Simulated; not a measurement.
## Counterpoise correction, worked out

The pair of SiH3F (SMILES [SiH3]F, atoms 1–5) and CH3F (SMILES CF, atoms 6–10), both closed shells, in one local arrangement (a lower one may exist), relaxed at PBE0-D4/def2-TZVP:

Si1  (-0.100, -0.042, -1.946)
F2  (-0.488, 1.199, -1.006)
H3  (-0.340, 0.386, -3.347)
H4  (-0.972, -1.189, -1.609)
H5  (1.330, -0.365, -1.750)
C6  (0.100, 0.048, 1.978)
F7  (0.379, -0.881, 0.994)
H8  (1.016, 0.251, 2.538)
H9  (-0.661, -0.365, 2.644)
H10  (-0.265, 0.960, 1.505)
(Å)

Computed with an electronic-structure code (basis: def2-TZVPPD); correlated methods freeze the cores.

CCSD(T) total energies in eV:

| system | geometry | basis functions | energy |
| --- | --- | --- | --- |
| pair | pair | all | -14428.10002 |
| SiH3F | as in the pair | all (partner as ghosts) | -10630.14623 |
| CH3F | as in the pair | all (partner as ghosts) | -3797.85098 |
| SiH3F | as in the pair | its own | -10630.13202 |
| CH3F | as in the pair | its own | -3797.84166 |
| SiH3F | free (PBE0-D4 minimum) | its own | -10630.13479 |
| CH3F | free (PBE0-D4 minimum) | its own | -3797.83987 |

(1) Work out the interaction energy with and without the counterpoise correction, the superposition error, and the binding energy from the relaxed fragments.

T1 diagnostic: at most 0.012.

## Answers

(1) Without correction: -14428.10002 − (-10630.13202) − (-3797.84166) = -0.12634 eV.
With correction (each fragment in the whole basis): -14428.10002 − (-10630.14623) − (-3797.85098) = -0.10281 eV = -2.37 kcal/mol.
The superposition error is the difference, 0.02353 eV, 19 % of the uncorrected value: each fragment borrows its partner's functions.
Deformation from the free shapes: 0.00277 eV for SiH3F and -0.00179 eV for CH3F (a small negative value is possible, since the free shapes are minima of another method).
Binding energy from relaxed fragments: -0.10281 + 0.00277 + (-0.00179) = -0.10183 eV = -2.35 kcal/mol (electronic, without zero-point energy; negative means bound). For comparison, the corrected interaction energy by CCSD(T) at an estimated basis limit (MP2 extrapolated from triple and quadruple zeta, plus CCSD(T) − MP2 in triple zeta) is -0.114 eV; triple zeta with the correction binds less.

For scale, one of the runs: CCSD(T)/def2-TZVPPD, 267 basis functions, launched by `dft run in.yaml --threads 4 --pin off --events-out ev --progress --plain --max-ram 9574MiB`. Hardware: 4 CPU threads of an Arm Neoverse V1, shared host. Wall time 2.8 min; peak host memory 6.8 GiB.
